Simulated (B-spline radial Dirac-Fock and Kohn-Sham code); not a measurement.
Core and valence levels of Md³²⁺

System: mendelevium as Md³²⁺, [Xe] 4f14 5d1; nuclear rms radius 5.8921 fm (A = 258).

The run's input, task.json:

```json
{"items": [{
  "Z": 101,
  "q": 32,
  "cfg": [[1, 0, 2], [2, 0, 2], [2, 1, 6], [3, 0, 2], [3, 1, 6], [3, 2, 10], [4, 0, 2], [4, 1, 6], [4, 2, 10], [4, 3, 14], [5, 0, 2], [5, 1, 6], [5, 2, 1]],
  "A": 258,
  "rrms": 5.8921,
  "do": ["binding"]
}]}
```

Launch: `python xray_run.py task.json out`

The computed values come from a B-spline atomic structure program: relaxed Dirac-Fock hole states (ΔSCF) with Breit and QED corrections and a finite nucleus. No correlation. Energies are counted from the vacuum level.

All terms are in eV, carry their sign (relaxation lowers the binding energy) and add up to the binding energy; ⟨r⟩ is the mean radius of the orbital in the initial state.

```csv
subshell,−ε (Koopmans),relaxation,Gaunt,retardation,self-energy,vacuum polarisation,binding energy,⟨r⟩ (bohr)
K (1s),147650.5,-97.96,-742.45,72.61,-505.11,146.17,146523.8,0.012
L1 (2s),29602.3,-52.20,-95.73,7.80,-88.48,25.16,29398.8,0.049
L2 (2p1/2),28652.8,-58.77,-159.15,13.71,-12.39,4.20,28440.4,0.039
L3 (2p3/2),22487.8,-50.57,-95.27,23.92,-8.26,-0.70,22356.9,0.050
M1 (3s),8490.5,-24.32,-20.28,1.78,-20.83,6.00,8432.9,0.127
M2 (3p1/2),8056.0,-26.11,-32.99,2.30,-3.49,1.12,7996.8,0.119
M3 (3p3/2),6584.7,-21.89,-19.34,5.09,-2.30,-0.22,6546.1,0.139
M4 (3d3/2),5916.7,-25.71,-14.83,1.55,1.20,-0.25,5878.6,0.119
M5 (3d5/2),5637.9,-24.38,-10.63,1.68,0.52,-0.23,5604.9,0.125
N1 (4s),2998.6,-6.74,-5.40,0.51,-5.81,1.69,2982.8,0.273
N2 (4p1/2),2794.8,-7.01,-8.63,0.61,-0.87,0.30,2779.2,0.270
N3 (4p3/2),2383.3,-5.27,-4.74,1.37,-0.56,-0.08,2374.1,0.306
N4 (4d3/2),2063.3,-5.78,-3.11,0.31,0.37,-0.08,2055.0,0.299
N5 (4d5/2),1989.5,-5.30,-2.04,0.35,0.20,-0.08,1982.7,0.310
N6 (4f5/2),1572.8,-6.36,-0.66,-0.02,0.36,-0.06,1566.1,0.290
N7 (4f7/2),1552.2,-6.08,-0.16,-0.01,0.29,-0.06,1546.1,0.294
O1 (5s),1351.7,-0.88,-1.74,0.17,-1.80,0.53,1347.9,0.529
O2 (5p1/2),1255.9,-0.92,-2.61,0.18,-0.25,0.09,1252.4,0.538
O3 (5p3/2),1128.2,-0.66,-1.48,0.45,-0.16,-0.03,1126.3,0.595
"O4,5 (5d)",982.3,-0.56,-0.72,0.12,0.09,-0.03,981.2,0.631
```

For the deepest level, K (1s), the Breit terms make up -0.457 % of the binding energy, QED -0.245 % and orbital relaxation -0.067 %.

Spin-orbit splittings: 2p 6083.5 eV, 3p 1450.8 eV, 3d 273.8 eV, 4p 405.2 eV, 4d 72.34 eV, 4f 19.94 eV, 5p 126.1 eV.

Going to the tabulated ground configuration of the next ion removes an electron from O4,5 (5d), computed at 981.2 eV. NIST lists 994 ± 4 eV as the ionisation energy of this species (theoretical), +12.83 eV from the computed value. Where a p, d or f shell is open in either ion the computed value averages over both j values and all terms, while the table refers to the lowest levels; that difference holds spin-orbit splitting (largest in heavy or highly charged ions), term energies where several electrons share open shells, and correlation, and it can reach 10 % or more.
